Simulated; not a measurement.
Reaction (cleavage of the Ge–Sb bond): `[GeH3][SbH2]` + `C1=CN1` → `[GeH3][N]1C=C1` + `[SbH3]`

Program: an electronic-structure code. Geometries: PBE0-D4/def2-TZVP. ΔE: electronic, gas phase. CCSD(T)/CBS adds triple-zeta CCSD(T) − MP2 to the extrapolated MP2 energy (def2 sets, frozen cores). Functionals use def2-TZVPP. B3LYP here is the variant with VWN-RPA as its local correlation; programs differ in this. Elements past krypton have def2 core potentials. For Ge, Sb outer-core shells are correlated without core-valence functions, which leaves a few kJ/mol of doubt a bond. Scalar relativity is left out up to krypton.

`[GeH3][SbH2]`:

Z-matrix (Å, degrees):
```
Ge
Sb 1 2.620
H 1 1.538 2 108.9
H 1 1.536 2 112.5 3 121.0
H 1 1.538 2 108.9 3 -118.1
H 2 1.709 1 91.1 3 -75.1
H 2 1.709 1 91.1 3 -166.4
```

`C1=CN1`:

Cartesian coordinates in Å:
```
C -0.704 0.212 0.131
C 0.413 0.458 -0.421
N 0.466 -0.538 0.703
H -1.744 0.358 0.354
H 1.103 0.984 -1.054
H 0.467 -1.474 0.288
```

`[GeH3][N]1C=C1`:

Cartesian coordinates in Å:
```
Ge 1.156 0.418 0.607
N 0.111 -0.772 -0.410
C -1.364 -0.780 -0.122
C -1.029 -0.168 -1.182
H 1.676 -0.350 1.835
H 0.328 1.647 1.056
H 2.339 0.866 -0.268
H -2.037 -1.211 0.595
H -1.180 0.351 -2.110
```

`[SbH3]`:

Cartesian coordinates in Å:
```
Sb -0.504 -0.430 0.284
H 1.169 -0.575 0.593
H -0.442 1.261 0.513
H -0.223 -0.256 -1.391
```

Question: Is it downhill or uphill in electronic energy at CCSD(T)/CBS, and by how much? (Estimate.)

Answer: The calculation gave: Uphill: ΔE = +66.3 kJ/mol.

Question: What do these levels give: BLYP-D4, PBE0, B3LYP, BHLYP, CAM-B3LYP, HF/CBS(def2)? (Estimate.)

Answer: Computed: BLYP-D4 60.2, PBE0 73.5, B3LYP 66.5, BHLYP 67.5, CAM-B3LYP 62.3, HF/CBS(def2) 64.4 kJ/mol.

Largest T1 diagnostic among the species: 0.014.

From r2SCAN to r2SCAN0 (25 % exact exchange), in def2-TZVPP and without D4, ΔE moves by +4.8 kJ/mol. Leaving LDA and LC-ωPBE aside and taking each functional with its dispersion term where it has one, the values, not all of them listed here, spread over 20.2 kJ/mol, from B97M-V to HSE06-D4. LDA lies −4.5 kJ/mol from PBE without D4.

Wall-clock times of runs on species here (4 to 9 atoms): BLYP-D4/def2-TZVPP single point (4 runs), 0.35 to 2.3 s each; PBE0-D4/def2-TZVPP single point (4 runs), 0.35 to 3.1 s each; LC-wPBE/def2-TZVPP single point (3 runs), 0.9 to 2.9 s each; PBE0-D4/def2-TZVP relaxation (4 runs), 1.9 to 22 s each; CCSD(T)/def2-TZVPP single point (4 runs), 5.5 s to 1.9 min each; PBE0-D4/def2-TZVP vibrational analysis (4 runs), 3.5 s to 2.4 min each. They ran on 2 threads of Arm Neoverse V2 (where recorded). Some hosts were shared, so the times are rough. The program was a development build.
